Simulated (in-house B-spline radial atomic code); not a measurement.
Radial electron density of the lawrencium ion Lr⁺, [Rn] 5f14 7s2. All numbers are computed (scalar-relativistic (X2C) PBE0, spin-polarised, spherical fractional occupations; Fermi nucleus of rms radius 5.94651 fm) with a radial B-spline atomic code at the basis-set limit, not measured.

One-electron X2C: radii and densities carry no picture-change correction, so inner-shell <1/r> comes out high (for 1s by about 2 % at Z = 33, 5 % at 54, 10 % at 75, 30 % at 118) and <r> low.

Columns: r (bohr), 4πr²n(r) (electrons per bohr), bar.

```
0.000194    13.41 ###
0.000245    17.54 ####
 0.00031    22.69 #####
0.000391    28.96 ######
0.000494    36.69 ########
0.000624    46.07 ##########
0.000788     57.3 ############
0.000995    70.52 ###############
 0.00126    85.92 ##################
 0.00159    102.8 ######################
   0.002    120.5 #########################
 0.00253    138.6 #############################
 0.00319    154.7 ################################
 0.00403    166.8 ###################################
 0.00509    172.4 ####################################
 0.00643    169.8 ####################################
 0.00813    159.3 #################################
  0.0103    144.6 ##############################
   0.013    134.1 ############################
  0.0164    137.1 #############################
  0.0207      158 #################################
  0.0261      189 ########################################
   0.033    209.7 ############################################
  0.0416    201.4 ##########################################
  0.0526    173.9 #####################################
  0.0664    165.1 ###################################
  0.0838    190.4 ########################################
   0.106    205.2 ###########################################
   0.134    169.5 ####################################
   0.169    134.5 ############################
   0.213    147.7 ###############################
   0.269      150 ###############################
    0.34    99.87 #####################
   0.429    60.73 #############
   0.542    57.51 ############
   0.685    51.64 ###########
   0.865    35.79 ########
    1.09    23.01 #####
    1.38    13.66 ###
    1.74    6.731 #
     2.2    2.812 #
    2.78    1.335 
    3.51   0.7323 
    4.43   0.3133 
    5.59  0.08207 
    7.06  0.01128 
    8.92 0.0006945 
    11.3 1.517e-05
```

On this grid the curve has 4 maxima, near 0.00509, 0.033, 0.106, 0.269 bohr.

The 5f up radial function P(r) = rR(r), positive near the nucleus:

```json
{"r (bohr)": "0.0164", "P": "0.001738"}
{"r (bohr)": "0.0261", "P": "0.008187"}
{"r (bohr)": "0.0416", "P": "0.03463"}
{"r (bohr)": "0.0664", "P": "0.1229"}
{"r (bohr)": "0.106", "P": "0.3299"}
{"r (bohr)": "0.169", "P": "0.5691"}
{"r (bohr)": "0.269", "P": "0.4097"}
{"r (bohr)": "0.429", "P": "-0.4059"}
{"r (bohr)": "0.685", "P": "-1.072"}
{"r (bohr)": "1.09", "P": "-0.8883"}
{"r (bohr)": "1.74", "P": "-0.4029"}
{"r (bohr)": "2.78", "P": "-0.1079"}
{"r (bohr)": "4.43", "P": "-0.01469"}
```

The calculation behind this took 0.55 s (wall time) on one thread (processor not recorded).
